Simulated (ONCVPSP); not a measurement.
## Pseudopotential generation for Pb (Z = 82): ONCV, LDA (Perdew-Wang 92), scalar-relativistic.

lead, optimised norm-conserving Vanderbilt (ONCV), made with ONCVPSP 4.0.1 (LDA (Perdew-Wang 92), scalar-relativistic). Core [Kr] 4d10 4f14 5s2, reference 5p6 5d10 6s1 6p3. Waves: 6s: rc 1.55 bohr, ncon 4, nbas 7, qcut 4.4 1/bohr, 2 projectors, debl 3 Ha; 5p+6p: rc 1.75 bohr, ncon 4, nbas 7, qcut 9.2 1/bohr, 3 projectors, debl 3.7 Ha; 5d: rc 2.00 bohr, ncon 3, nbas 8, qcut 8.1 1/bohr, 2 projectors, debl 3.3 Ha. Local part: polynomial inside 1.35 bohr (lpopt 5, dvloc0 3 Ha). Core correction: Teter function, fcfact 3, rcfact 1.3.

All-electron outer shells of the reference configuration (LDA (PZ), scalar-relativistic, ld1.x):

```
shell  level (eV)  outermost node (bohr)  outermost maximum (bohr)
   5s     -146.23                   0.45                      0.78
   4f     -135.08                      –                      0.35
   5p      -87.76                   0.49                      0.88
   5d      -22.97                   0.52                      1.07
   6s      -13.44                   1.01                      1.95
   6p       -4.41                   1.18                      2.57
```

(1) Does the generator finish with these settings?

Answers

(1) No. ONCVPSP 4.0.1 stopped with "optimize: ERROR ps0norm > uunorm, code will stop": the continuity conditions at rc already need more norm inside rc than the all-electron wave has, so norm conservation cannot be met. It happened in the s channel.

Run time: the ONCVPSP run behind this lasted 0.25 s of wall time on one thread (processor not recorded). The command was `oncvpsp.x < Pb.dat > Pb.out`.
